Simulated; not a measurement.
Results of a calculation; reference values are marked as such.
All-electron atom: Cn I in [Rn] 5f14 6d9 7s1 7p2 (a chosen configuration; the ground configuration is not known). Code: a radial shooting solver on a logarithmic mesh with Libxc functionals. Model: scalar-relativistic Kohn-Sham, PBE, spin-polarised, spherical densities, finite nucleus; open shells are filled with parallel spins first (spin-orbit coupling, left out, can overturn this in heavy ions); Fermi nuclear charge, rms radius 6.07 fm (estimated from 0.836 A^(1/3) + 0.57 fm).

Unscreened Slater integrals over Kohn-Sham orbitals (eV). They are taken over the spin-up orbitals.

integral,value
"F0(7p,7p)",6.6781
"F2(7p,7p)",3.5561
"F0(7p,7s)",7.8888
"G1(7p,7s)",3.6942
"F0(7p,6d)",8.2995
"F2(7p,6d)",2.6984
"G1(7p,6d)",1.3281
"G3(7p,6d)",1.0131
"F0(7p,6p)",8.5766
"F2(7p,6p)",1.7824
"G0(7p,6p)",0.25652
"G2(7p,6p)",0.35591
"F0(7s,7s)",10.554
"F0(7s,6d)",11.916
"G2(7s,6d)",4.1672
"F0(7s,6p)",12.839
"G1(7s,6p)",1.4764
"F0(6d,6d)",14.655
"F2(6d,6d)",7.7553
"F4(6d,6d)",5.1843
"F0(6d,6p)",16.910
"F2(6d,6p)",8.2535
"G1(6d,6p)",9.2254
"G3(6d,6p)",5.8146
"F0(6p,6p)",21.028
"F2(6p,6p)",11.529

Derived for the open shells (J is the average intra-shell exchange parameter used in DFT+U). 6d: Racah B = F2/49 - 5 F4/441 = 0.09949 eV, C = 35 F4/441 = 0.4115 eV, C/B = 4.14, F4/F2 = 0.668, J = (F2 + F4)/14 = 0.9243 eV. 7p: J = F2/5 = 0.7112 eV.

Run time: the calculation behind this took 0.48 s on one thread (processor not recorded).
